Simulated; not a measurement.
Reactions of C$_{2}$H$_{8}$BNO, SMILES `CCB(N)O`.

Isolated molecules relaxed with PBE0-D4/def2-TZVP; ΔE leaves out vibrations. CCSD(T)/CBS is the MP2 limit (def2-TZVPP, def2-QZVPP) plus CCSD(T) − MP2 in def2-TZVPP, frozen cores. This one scheme is used for every species. Functionals use def2-TZVPP. For Ge, Mg outer-core shells are correlated without core-valence functions, which leaves a few kJ/mol of doubt a bond. Scalar relativity is left out up to krypton. One conformer a species, not always the lowest.

| reaction | ωB97M-V (kcal/mol) | CCSD(T)/CBS(def2) (kcal/mol) |
| --- | --- | --- |
| `CCB(N)O` + `[SH][Ge]([Cl])([Cl])[Cl]` → `CCB(N)S` + `[OH][Ge]([Cl])([Cl])[Cl]` | 13.2 | 12.5 |
| `CCB(N)O` + `[F][MgH]` → `NB(O)F` + `C[CH2][MgH]` | 18.4 | 19.5 |
| `CCB(N)O` + H₂ → `NBO` + ethane | -8.0 | -7.7 |
| `CCB(N)O` + `ClCCl` → `NB(O)Cl` + `CCCCl` | -34.3 | -34.2 |
| `CCB(N)O` + `N#COCN` → `N#CB(N)O` + `CCOCN` | -14.8 | -16.0 |
| `CCB(N)O` + H₂ → `CB(N)O` + CH₄ | -20.5 | -20.0 |
| `CCB(N)O` + `F[SiH2][GeH]([F])[Cl]` → `NB(O)[SiH2]F` + `C[CH2][GeH]([F])[Cl]` | 3.0 | 2.2 |
| `CCB(N)O` + `[NH2][Zn][O][SiH3]` → `CCB(O)O[SiH3]` + `[NH2][Zn][NH2]` | 2.5 | 3.1 |
| `CCB(N)O` + `[OH][GeH3]` → `CC[O][GeH3]` + `NBO` | 15.7 | 16.1 |
| `CCB(N)O` + `ClBC1CO1` → `CCB(O)BCl` + `NC1CO1` | 43.6 | 42.9 |

Largest T1 diagnostic: 0.015, for `[NH2][Zn][NH2]`.

Wall times of runs on species here (2 to 15 atoms): PBE0-D4/def2-TZVPP single point (29 runs), 0.05 to 22 s each on 2 to 4 threads, plus one NVIDIA H100 GPU for one of the runs; PBE0-D4/def2-TZVP vibrational analysis (24 runs), 0.15 s to 4.3 min each on 2 to 4 threads. They ran on various AMD EPYC, Arm Neoverse and Intel Xeon processors (where recorded). Some hosts and some GPUs were shared, so the times are rough. The program was a development build.
